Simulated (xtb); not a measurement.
B(Cl)2(Me) (CH₃BCl₂), SMILES CB(Cl)Cl. All values are semi-empirical tight-binding results from xtb (GFN2-xTB unless named), good for trends rather than for accurate numbers. The structure is a stationary point at GFN2-xTB.

The geometry has at least one imaginary mode, so it is a saddle point at that level.

Q: Estimate the properties. (An estimate is asked for; the answer gives what the named calculation found.)

A: 
| Item | Value |
|---|---|
| orbital gap | 4.49 eV |
| dipole moment | 1.83 D |
| static polarisability (D4 model) | 52.3 bohr³ |
| solvation energy, GFN2-xTB/ALPB(water) | -2.2 kcal/mol |
| solvation energy, GFN2-xTB/ALPB(octanol) | -4.2 kcal/mol |
